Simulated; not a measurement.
A set of 12 reactions (hydrogen abstraction), with CCSD(T)/CBS values in kJ/mol:

```tsv
reaction	ΔE
`[CH3][AlH][SH]` + F• → `[CH3][Al][SH]`• + H–F	-225.4
`N[SiH2]N` + `[OH]`• → `[NH][SiH2]N`• + H₂O	-27.3
`N[SiH2]N` + H• → `[NH][SiH2]N`• + H₂	41.4
`F[SiH2][SeH]` + Cl• → `F[SiH][SeH]`• + HCl	-35.9
`F[SiH2][SeH]` + `[OH]`• → `F[SiH][SeH]`• + H₂O	-114.9
`[Cl][GeH3]` + `F[C](F)F`• → `[Cl][GeH2]`• + `FC(F)F`	-99.7
`O=C=[N][GeH3]` + `[CH3]`• → `O=C=[N][GeH2]`• + CH₄	-91.7
CH₃NH₂ + F• → `[CH2]N`• + H–F	-174.4
`C[SiH2]Cl` + H• → `[CH2][SiH2]Cl`• + H₂	-3.0
`F[SiH2][SeH]` + `[CH3]`• → `F[SiH][SeH]`• + CH₄	-57.6
`[Cl][GeH3]` + `[OH]`• → `[Cl][GeH2]`• + H₂O	-150.4
`N[SiH2]N` + `[CH3]`• → `[NH][SiH2]N`• + CH₄	29.1
```

Isolated molecules relaxed with PBE0-D4/def2-TZVP; ΔE leaves out vibrations. CCSD(T)/CBS is the MP2 limit (def2-TZVPP, def2-QZVPP) plus CCSD(T) − MP2 in def2-TZVPP, frozen cores. Small cases extrapolate CCSD(T) itself. DFT in def2-TZVPP. B3LYP here is the variant with VWN-RPA as its local correlation; programs differ in this. HSE06 is defined as in plane-wave codes. Open shells (•) are unrestricted, without spin–orbit coupling. Spin–orbit coupling would lower the free atoms: a little for Cl, F. Bonds to Ge, Se are less sure, by a few kJ/mol each and by 10 to 20 or more in all where they break to atoms, as the def2 sets lack core-valence functions. Scalar relativity is left out up to krypton. One conformer a species, not always the lowest.

Problem. Give the mean, mean absolute and largest difference (level minus CCSD(T)/CBS, kJ/mol) for: PBE-D4, BLYP-D4, r2SCAN-D4, B3LYP-D4, r2SCANh-D4, HSE06-D4, BLYP, r2SCAN, r2SCANh, r2SCAN0, SCS-MP2/def2-TZVPP, CCSD(T)/def2-TZVPP, HF/def2-QZVPP, SCS-MP2/def2-QZVPP. (Estimate.)

Solution. The calculation gave: 
| level | mean | mean absolute | largest |
| --- | --- | --- | --- |
| PBE-D4 | -14.8 | 16.4 | -29.8 |
| BLYP-D4 | -13.1 | 13.1 | -24.2 |
| r2SCAN-D4 | -5.5 | 7.0 | -19.4 |
| B3LYP-D4 | -4.7 | 6.5 | -18.8 |
| r2SCANh-D4 | -2.4 | 6.2 | -15.9 |
| HSE06-D4 | -3.2 | 6.1 | -16.0 |
| BLYP | -14.4 | 14.4 | -27.5 |
| r2SCAN | -5.7 | 7.1 | -19.5 |
| r2SCANh | -2.6 | 6.3 | -16.3 |
| r2SCAN0 | 1.9 | 8.3 | 16.5 |
| SCS-MP2/def2-TZVPP | 4.1 | 5.0 | 11.9 |
| CCSD(T)/def2-TZVPP | 3.4 | 5.2 | 13.1 |
| HF/def2-QZVPP | 37.7 | 45.1 | 106.1 |
| SCS-MP2/def2-QZVPP | 2.0 | 4.3 | 12.0 |

The largest T1 diagnostic in the set is 0.016, for `O=C=[N][GeH2]`• (customary mark 0.045).

CCSD(T)/CBS is a level of theory with its own doubt, and the functionals carry their triple-zeta basis error, so these figures describe this set and don't rank the functionals.

Wall-clock times of runs on species here (2 to 9 atoms): BLYP-D4/def2-TZVPP single point (23 runs), 0.1 to 6 s each on 2 to 4 threads; PBE0-D4/def2-TZVPP single point (23 runs), 0.05 to 9 s each on 2 to 4 threads; HSE06-D4/def2-TZVPP single point (8 runs), 0.45 to 9.5 s each on 2 threads; CCSD(T)/def2-QZVPP single point (12 runs), 0.15 to 44 s each on 2 to 4 threads, plus one NVIDIA H100 GPU for 4 of the runs; PBE0-D4/def2-TZVP relaxation (23 runs), 0.15 to 91 s each on 2 to 4 threads; PBE0-D4/def2-TZVP vibrational analysis (23 runs), 0.15 s to 3.5 min each on 2 to 4 threads. They ran on various AMD EPYC and Arm Neoverse processors (where recorded). Some hosts and some GPUs were shared with other jobs. The program was a development build.
